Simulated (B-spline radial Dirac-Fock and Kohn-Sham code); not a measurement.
## Dipole and non-dipole photoemission parameters of Bk 6s

System: the free berkelium atom, [Rn] 5f9 7s2; threshold 58.40 eV (orbital energy of the model). These are calculated numbers from a radial B-spline solver; the model is Dirac-Hartree-Slater photoionisation with a Latter tail; cross sections with all multipoles, angular parameters from the dipole term and its interference with E2.

The run's input, task.json:

```json
{"items": [{
  "Z": 97,
  "q": 0,
  "cfg": [[1, 0, 2], [2, 0, 2], [2, 1, 6], [3, 0, 2], [3, 1, 6], [3, 2, 10], [4, 0, 2], [4, 1, 6], [4, 2, 10], [4, 3, 14], [5, 0, 2], [5, 1, 6], [5, 2, 10], [5, 3, 9], [6, 0, 2], [6, 1, 6], [7, 0, 2]],
  "A": 247,
  "rrms": 5.8153,
  "do": "xps",
  "hv": [60, 106.0, 141.0, 289.0, 400, 420.0, 455.0, 582.0, 600, 625.0, 756.0, 800, 888.0, 894.0, 1070.0, 1220.0, 1230.0, 1960.0, 2984.4, 3020.0, 3690.0, 3980.0, 4000, 4460.0, 5200.0, 6000, 11200.0, 12000, 12100.0, 13400.0],
  "edges": {"K": 131556.0, "L1": 25256.0, "L2": 24371.0, "L3": 19435.0, "M1": 6545.0, "M2": 6138.0, "M3": 4976.0, "M4": 4353.0, "M5": 4127.0, "N1": 1748.0, "N2": 1558.0, "N3": 1249.0, "N4": 955.0, "N5": 898.0, "N6": 511.0, "N7": 495.0, "O1": 399.0, "O2": 326.0, "O3": 237.0, "O4": 130.0, "O5": 117.0}
}]}
```

Launch: `python xray2_run.py task.json out`

For linearly polarised light dσ/dΩ = σ/(4π) [1 + β P₂(cos θ) + (δ + γ cos²θ) sin θ cos φ], with θ from the polarisation vector and φ the angle between the beam and the projection of the electron momentum on the plane normal to the polarisation.

```
hν (eV)  σ (kb)       β       γ
    106    81.4  -0.838  -0.009
    141    49.9  -0.611  -0.091
    289    21.3   0.500   0.130
    400    14.7   0.849   0.276
    420    13.8   0.893   0.298
    455    12.6   0.959   0.334
    582    9.19   1.128   0.435
    600    8.84   1.146   0.446
    625    8.38   1.170   0.462
    756    6.50   1.268   0.529
    800    6.01   1.294   0.547
    888       ?       ?       ?
    894    5.15   1.341   0.580
   1070    3.98   1.408   0.622
   1220    3.29   1.450   0.645
   1230    3.25   1.453   0.646
   1960    1.61   1.574   0.670
 2984.4   0.818   1.650   0.595
   3020   0.803   1.652   0.591
   3690   0.576   1.681   0.519
   3980   0.508   1.691   0.487
   4000   0.504   1.691   0.484
   4460   0.420   1.705   0.434
   5200   0.325   1.723   0.355
   6000   0.254   1.738   0.274
  11200  0.0830   1.789  -0.089
  12000  0.0731   1.794  -0.120
  12100  0.0719   1.794  -0.124
  13400  0.0594   1.800  -0.163
```

Problem. Give the values at 888 eV.

Solution. σ = 5.20 kb, β = 1.338, γ = 0.578.
